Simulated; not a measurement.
Gas-phase electronic energies from the program, PBE0-D4/def2-TZVP geometries. CBS: MP2 limit from def2 TZ/QZ plus the TZ coupled-cluster correction, frozen cores. This one scheme is used for every species. DFT in def2-TZVPP. def2 core potentials past Kr. For In outer-core shells are correlated without core-valence functions, which leaves a few kJ/mol of doubt a bond. One conformer a species, not always the lowest.

Consider the formal hydrolysis of the Al–In bond: `[CH3][Al]([CH3])[InH2]` + H₂O → `[CH3][Al]([CH3])[OH]` + `[InH3]`.

`[CH3][Al]([CH3])[InH2]`:

```xyz
12

C    -1.284   -0.235   -1.496
Al   -0.011   -0.043   -0.017
C     0.837   -1.667    0.683
In    0.554    2.361    1.010
H    -1.977    0.603   -1.599
H    -0.731   -0.311   -2.441
H    -1.870   -1.156   -1.403
H     1.754   -1.485    1.248
H     1.064   -2.375   -0.121
H     0.139   -2.176    1.359
H    -0.298    3.078    2.352
H     1.822    3.404    0.424
```

H₂O:

Cartesian coordinates in Å:
```
O 0.167 0.098 0.337
H 0.073 -0.782 -0.034
H -0.240 0.684 -0.304
```

`[CH3][Al]([CH3])[OH]`:

Cartesian coordinates in Å:
```
C -0.051 -0.776 1.680
Al -0.059 0.393 0.125
C 0.154 -0.231 -1.714
O -0.250 2.056 0.447
H 0.832 -1.423 1.690
H -0.921 -1.441 1.676
H -0.069 -0.210 2.614
H 1.211 -0.220 -2.003
H -0.378 0.394 -2.437
H -0.195 -1.260 -1.838
H -0.274 2.719 -0.240
```

`[InH3]`:

Z-matrix (Å, degrees):
```
In
H 1 1.724
H 1 1.724 2 120.0
H 1 1.724 2 120.0 3 -180.0
```

CCSD(T)/CBS gives -95.9 kJ/mol.

Q: Another level gave -108.0 kJ/mol. Which?
A. PBE-D4/def2-TZVPP
B. ωB97X-V/def2-TZVPP
C. BHLYP/def2-TZVPP
D. r2SCAN0/def2-TZVPP

A: B. ωB97X-V -108.0, r2SCAN0 -104.0, PBE-D4 -88.3, BHLYP -112.4 kJ/mol.

Largest T1 diagnostic among the species: 0.014.

At CCSD(T), def2-SVP lies −13.4 kJ/mol from the extrapolated value and def2-TZVPP −6.0 kJ/mol. Leaving LDA and LC-ωPBE aside and taking each functional with its dispersion term where it has one, the values, not all of them listed here, spread over 28.4 kJ/mol, from B97M-V to PBE-D4. LDA lies −5.2 kJ/mol from PBE without D4.

CCSD(T)/CBS has its own doubt, a few kJ/mol and more with outer-core shells, so smaller differences from it don't rank the levels.

Wall-clock times of runs on species here (3 to 12 atoms): PBE0-D4/def2-TZVPP single point (4 runs), 0.2 to 6.5 s each on 2 to 4 threads; LC-wPBE/def2-TZVPP single point, 1.2 s on 4 threads; CCSD(T)/def2-SVP single point (4 runs), 0.15 to 7.5 s each on 2 to 4 threads; B97M-V/def2-TZVPP single point (4 runs), 0.55 to 21 s each on 2 to 4 threads; PBE0-D4/def2-TZVP relaxation (4 runs), 0.8 s to 1.9 min each on 2 to 4 threads; PBE0-D4/def2-TZVP vibrational analysis (4 runs), 0.8 s to 4.7 min each on 2 to 4 threads. The processor was AMD EPYC 9R45 (where recorded). Some hosts were shared, and the program was a development build.
